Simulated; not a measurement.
Reactions of `C=N[CH2][GeH3]`.

Program: an electronic-structure code. Geometries: PBE0-D4/def2-TZVP. ΔE: electronic, gas phase. CBS: MP2 limit from def2 TZ/QZ plus the TZ coupled-cluster correction, frozen cores. This one scheme is used for every species. DFT in def2-TZVPP. B3LYP here is the variant with VWN-RPA as its local correlation; programs differ in this. For Ge outer-core shells are correlated without core-valence functions, which leaves a few kJ/mol of doubt a bond. Scalar relativity is left out up to krypton. Each species was taken in one conformer, which may not be the lowest.

| reaction | CCSD(T)/CBS(def2) (eV) |
| --- | --- |
| `C=N[CH2][GeH3]` + `B[SiH2][SiH3]` → `[SiH3][SiH2][BH][GeH3]` + `C=NC` | -0.22 |
| `C=N[CH2][GeH3]` + `OCS` → `OC[S][GeH3]` + `C=NC` | -0.68 |
| `C=N[CH2][GeH3]` + `N=C(N)[SiH3]` → `N=[C](N)[GeH3]` + `C=NC[SiH3]` | ? |
| `C=N[CH2][GeH3]` + `OBF` → `O[BH][GeH3]` + `C=NCF` | 2.17 |
| `C=N[CH2][GeH3]` + CH₃NH₂ → `CN[CH2][GeH3]` + `C=N` | 0.16 |
| `C=N[CH2][GeH3]` + HCl → `Cl[CH2][GeH3]` + `C=N` | ? |
| `C=N[CH2][GeH3]` + `[F][GeH2][F]` → `[F][GeH]([F])[GeH3]` + `C=NC` | -0.47 |
| `C=N[CH2][GeH3]` + `BO` → `B[O][GeH3]` + `C=NC` | -0.39 |
| `C=N[CH2][GeH3]` + H₂O → `C=NCO` + GeH₄ | 0.61 |
| `C=N[CH2][GeH3]` + `N[SiH3]` → `C=NCN[SiH3]` + GeH₄ | ? |

Question: Fill in the missing values. (Estimate.)

Answer: the program gave: `C=N[CH2][GeH3]` + `N=C(N)[SiH3]` → `N=[C](N)[GeH3]` + `C=NC[SiH3]`: 0.00 eV; `C=N[CH2][GeH3]` + HCl → `Cl[CH2][GeH3]` + `C=N`: +0.15 eV; `C=N[CH2][GeH3]` + `N[SiH3]` → `C=NCN[SiH3]` + GeH₄: +0.45 eV.

Largest T1 diagnostic: 0.014, for `[SiH3][SiH2][BH][GeH3]`.

Wall times of runs on species here (2 to 13 atoms): PBE0-D4/def2-TZVPP single point (26 runs), 0.2 to 6 s each on 2 to 4 threads; PBE0-D4/def2-TZVP vibrational analysis (20 runs), 0.8 s to 4.4 min each on 2 to 4 threads, plus one NVIDIA H100 GPU for one of the runs. They ran on various AMD EPYC, Arm Neoverse and Intel Xeon processors (where recorded). Some hosts and some GPUs were shared, and the program was a development build.
